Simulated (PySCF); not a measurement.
# Spectroscopy problems

How the numbers were obtained: geometry from PBE0-D3(BJ)/def2-SVP, PBE0/pcSseg-1 with gauge-including orbitals, in PySCF 2.14 (relativity neglected, fast rotation and ring inversion assumed for equivalent nuclei, gas phase, one computed conformer).

Scale: ¹H, ¹³C vs TMS (reference shieldings calculated alike). Splittings of carbon signals by F and P are missing where no couplings were computed. Where no couplings were computed, multiplicities follow the n + 1 count of equivalent neighbours, and m marks all less simple cases (inequivalent or close neighbours, rings, F or P nearby). Couplings to H on boron are left out. Carbons bonded to boron are broad in practice. Shifts are as computed. Against solution values, carbons near 30 ppm lie about +2 ppm off and those near 130 ppm about +5 ppm. Of 1313 compounds with measured shifts, 239 miss one by over three times the rms of a fit or turn the order of signals round; such compounds aren't used in these exercises.

(1) C$_{8}$H$_{15}$B. ¹H NMR (400 MHz, computed): δ 7.63 (br, 1H), 2.32 (m, 1H), 2.04 (m, 1H), 1.85 (m, 1H), 1.82 (m, 1H), 1.31 (m, 1H), 1.11 (m, 1H), 0.74 (m, 1H), 0.60 (m, 1H), 0.47 (m, 1H), 0.45 (m, 1H), 0.25 (m, 1H), 0.09 (m, 1H), 0.04 (m, 1H), 0.04 (m, 1H). ¹³C{¹H} NMR (computed): δ 43.7 (CH), 37.5 (CH2), 36.0 (CH2), 30.6 (CH2), 25.8 (CH2), 22.0 (CH), 5.8 (CH2), 5.7 (CH2). What is it?

(2) C$_{7}$H$_{9}$F$_{2}$P. ¹H NMR (400 MHz, computed): δ 1.96 (m, 3H), 1.95 (s, 3H), 1.38 (m, 3H). ¹³C{¹H} NMR (computed): δ 181.6 (C), 162.4 (C), 123.9 (C), 112.3 (C), 11.4 (CH3), 9.9 (CH3), 9.8 (CH3). Identify the compound.

Results:

(1) SMILES B1CCC[C@@H](C2CC2)C1. 8 carbon signals for 8 carbons: no two carbons are equivalent. Carbon types of the structure: 2 × CH, 6 × CH2, leaving 1 H on heteroatoms. δC 43.7: sp3 CH in a ring; a saturated carbon with 3 carbon neighbours and no heteroatom attached. δC 22.0, 5.8, 5.7: three-membered-ring carbon; carbons of three-membered rings are unusually shielded. δH 1.85, 1.82, 1.31, 1.11: hydrogen on an sp3 CH2 in a ring. δH 0.47, 0.45, 0.25, 0.04, 0.04: hydrogen on a three-membered-ring carbon; cyclopropane-type protons are shielded by the ring.

This is the structure that produced the data.

(2) SMILES Cc1c(F)c(C)p(C)c1F. 7 carbon signals for 7 carbons: no two carbons are equivalent. Carbon types of the structure: 4 × C, 3 × CH3, which accounts for all hydrogens. δC 181.6, 162.4, 123.9, 112.3: unsaturated ring carbon. δC 9.9, 9.8: methyl carbon on an unsaturated ring; saturated and bonded to C and H only. δH 1.96, 1.95: hydrogen on a methyl carbon on an unsaturated ring. δH 1.38: hydrogen on a methyl carbon bonded to P.

The data come from this structure; uniqueness wasn't tested.

Timing: of two timed runs behind this (PBE0/pcSseg-1 NMR shielding; inputs of 19 to 24 atoms), the shorter took 46 s of wall time and the longer 51 s, on one thread of Arm Neoverse V2. The hosts were shared with other jobs, which can slow a run.
